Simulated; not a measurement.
Program: an electronic-structure code.

Input:

```yaml
crystal:
  periodic: [false, false, false]
  atoms:
    - { symbol: Si, position_ang: [-0.1572, 0.7543, -0.9212] }
    - { symbol: O, position_ang: [0.9586, 1.3538, 0.7176] }
    - { symbol: F, position_ang: [-1.0674, 0.0912, -2.1022] }
    - { symbol: F, position_ang: [-1.3409, 1.6437, -0.2985] }
    - { symbol: H, position_ang: [0.7897, 1.4255, -1.7691] }
    - { symbol: H, position_ang: [0.528, 0.1899, 0.9933] }
    - { symbol: Si, position_ang: [-0.0749, -1.4813, 0.3917] }
    - { symbol: H, position_ang: [0.6808, 2.0915, 1.265] }
    - { symbol: H, position_ang: [0.811, -1.8156, 1.5288] }
    - { symbol: H, position_ang: [0.2985, -2.4317, -0.6528] }
    - { symbol: H, position_ang: [-1.4262, -1.8214, 0.8474] }
magnetization:
  spin_polarized: true
basis:
  gaussian: { orbitals: "6-31G" }
hamiltonian:
  xc: pbe0
md:
  timestep: 0.5
  n_steps: 25
  ensemble: nve
  temperature: 100.0
  initial_velocities: maxwell_boltzmann
  seed: 934835
  temperature_schedule: [{ n_steps: 10, end_temperature: 100.0 }]
```

Launched with:

```bash
$ dft run input.yaml --threads 1 --pin off --max-ram 2048MiB --backend cpu --events-out ev --progress --plain --runs-dir out
```

What happens when this is run?

The program refused the input.

```
Error: invalid value for `md.temperature_schedule`: only applies to ensemble: nvt_langevin, nvt_nose_hoover or npt_langevin, whose set-point it moves — drop it or switch ensemble
```

The PBE0/6-31G dynamics run behind this (11 atoms in its input) lasted 0.02 s of wall time on one thread of AMD EPYC 9R45 (Zen 5). The host was shared with other jobs. The program was a development build.
